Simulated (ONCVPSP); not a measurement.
uranium ONCV: all-electron and pseudo phase curves

| Item | Value |
| --- | --- |
| Element | uranium |
| Generator | ONCVPSP 4.0.1 |
| Type | optimised norm-conserving Vanderbilt (ONCV) |
| Functional | LDA (Perdew-Zunger) |
| Relativity | scalar-relativistic |
| Frozen core | [Xe] 4f14 5d10 |
| Valence charge | 14 |
| Reference configuration | 5f3 6s2 6p6 6d1 7s2 |
| Partial waves | 6s+7s: rc 2.60 bohr, ncon 5, nbas 8, qcut 5 1/bohr, 2 projectors; 6p: rc 2.55 bohr, ncon 3, nbas 7, qcut 6 1/bohr, 2 projectors, debl 0.6 Ha; 6d: rc 4.00 bohr, ncon 4, nbas 8, qcut 3.2 1/bohr, 2 projectors, debl 0.8 Ha; 5f: rc 2.05 bohr, ncon 5, nbas 9, qcut 9.8 1/bohr, 2 projectors, debl 1.4 Ha |
| Local potential | polynomial inside 1.35 bohr (lpopt 5, dvloc0 9.5 Ha) |
| Core correction | Teter function, fcfact 3.5, rcfact 1.3 |

In the p channel the program set the typed energies aside and used -0.859, 0.250 Ha.

The phase is arctan(r·R′/R) of the radial function R(r), unwrapped; energies in Ha, scanned from -3 to 5 Ha. A pole is an energy at which the radial function vanishes at the test radius. The pseudo phase is shifted by a multiple of π to meet the all-electron one at the reference energy, and phase errors are pseudo minus all-electron; the curves can meet again beyond the range given. Levels narrower than the energy grid can be missing from the lists of poles.

```json
{"channel": "s", "radius (bohr)": "2.64", "reference energy (Ha)": "-0.16", "poles, all-electron": "-1.67, 2.21", "poles, pseudo": "-1.67, 2.14, 3.19", "unbroken range about the reference energy with phases within 0.05 rad": "below 2.7", "phase error 1 Ha above the reference energy (rad)": "-0.001"}
{"channel": "p", "radius (bohr)": "2.58", "reference energy (Ha)": "-0.86", "poles, all-electron": "-0.52, 3.68", "poles, pseudo": "-0.52, 3.51", "unbroken range about the reference energy with phases within 0.05 rad": "below 4.3", "phase error 1 Ha above the reference energy (rad)": "+0.000"}
{"channel": "d", "radius (bohr)": "4.07", "reference energy (Ha)": "-0.09", "poles, all-electron": "0.05, 1.47, 3.74", "poles, pseudo": "0.05, 1.47, 2.87, 4.93", "unbroken range about the reference energy with phases within 0.05 rad": "below 2.2", "phase error 1 Ha above the reference energy (rad)": "+0.000"}
{"channel": "f", "radius (bohr)": "2.08", "reference energy (Ha)": "-0.13", "poles, all-electron": "0.23", "poles, pseudo": "0.23", "unbroken range about the reference energy with phases within 0.05 rad": "the whole range", "phase error 1 Ha above the reference energy (rad)": "+0.000"}
```

Note: no bound ghost flagged; GHOST(+) flagged for s at 83.7 eV.

Phases in the f channel:

```
E (Ha)  all-electron  pseudo
 -2.98         1.330   1.330
 -2.54         1.304   1.304
 -2.10         1.268   1.268
 -1.66         1.213   1.213
 -1.22         1.111   1.111
 -0.78         0.835   0.835
 -0.34        -0.542  -0.542
  0.10        -1.477  -1.477
  0.54        -1.719  -1.719
  0.98        -1.906  -1.906
  1.42        -2.210  -2.210
  1.86        -3.001  -3.000
  2.30        -3.964  -3.963
  2.74        -4.331  -4.330
  3.18        -4.486  -4.485
  3.62        -4.572  -4.570
  4.06        -4.628  -4.627
  4.50        -4.671  -4.669
  4.94        -4.708  -4.704
```

The phases are scanned on a grid, which can step over a narrow ghost, so a range of agreement may be shorter than given.

Timing: the ONCVPSP run behind this needed 4.4 s of wall time on one thread (processor not recorded).
